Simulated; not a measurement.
Results at the PBE0-D4/def2-TZVP geometry: size of the dipole moment (PBE/def2-TZVPP) 2.66 D; HOMO energy (PBE/def2-TZVPP) -6.35 eV; HOMO energy (PBE0/def2-TZVPP) -7.92 eV.

Each molecule was computed in one conformer, which needn't be the lowest.

(1) Which molecule gave them?
A. `Cl[CH]1[CH2][GeH2]1`
B. `O=C1OC1[SiH3]`
C. `O[SiH2][SiH]([SiH3])Cl`
D. `O=C[N]([AlH2])[SiH3]`

Results:

(1) D. The others give `O[SiH2][SiH]([SiH3])Cl`: 0.76, -6.53, -7.68; `O=C1OC1[SiH3]`: 3.07, -6.68, -8.21; `Cl[CH]1[CH2][GeH2]1`: 1.83, -5.56, -6.64.

Wall times of runs on species here: PBE0-D4/def2-TZVP vibrational analysis (2 runs), 82 s to 3 min each. They ran on 2 to 4 threads of Arm Neoverse V1 or Intel Xeon Platinum 8488C. Shared hosts; development build.
